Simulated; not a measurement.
Reactions of C6H14 (`CCC(C)CC`).

Calculated with an electronic-structure code (gas phase, PBE0-D4/def2-TZVP geometries, no zero-point term in ΔE). CBS: MP2 limit from def2 TZ/QZ plus the TZ coupled-cluster correction, frozen cores. This one scheme is used for every species. def2 core potentials past Kr. For Au, Sn outer-core shells are correlated without core-valence functions, which leaves a few kJ/mol of doubt a bond. One conformer a species, not always the lowest.

Problem. Order these by ΔE at CCSD(T)/CBS, lowest first. (Estimate.)
A. `CCC(C)CC` + `CC[SiH2]S` → `CC[SiH2]SC` + `CCC(C)C`
B. `CCC(C)CC` + `[OH][Sn][OH]` → `C[O][Sn][OH]` + `CCCCC`
C. `CCC(C)CC` + `[OH][Au]` → `C[O][Au]` + `CCC(C)C`
D. `CCC(C)CC` + `CCC` → `CCCCC(C)CC` + CH₄
E. `CCC(C)CC` + CH₃OH → `CCOC` + `CCCC`
F. `CCC(C)CC` + `OBCl` → `CCOBCl` + `CCCC`

Solution. D (-0.11 eV), A (+0.08 eV), E (+0.28 eV), F (+0.43 eV), C (+0.55 eV), B (+0.65 eV).

Largest T1 diagnostic: 0.033, for `C[O][Au]`, so its coupled-cluster energy is less sure.

Wall times of runs on species here: PBE0-D4/def2-TZVP vibrational analysis (12 runs), 1.7 s to 5.2 min each. They ran on 2 to 4 threads of various AMD EPYC and Intel Xeon processors (where recorded). Some shared hosts; development build.
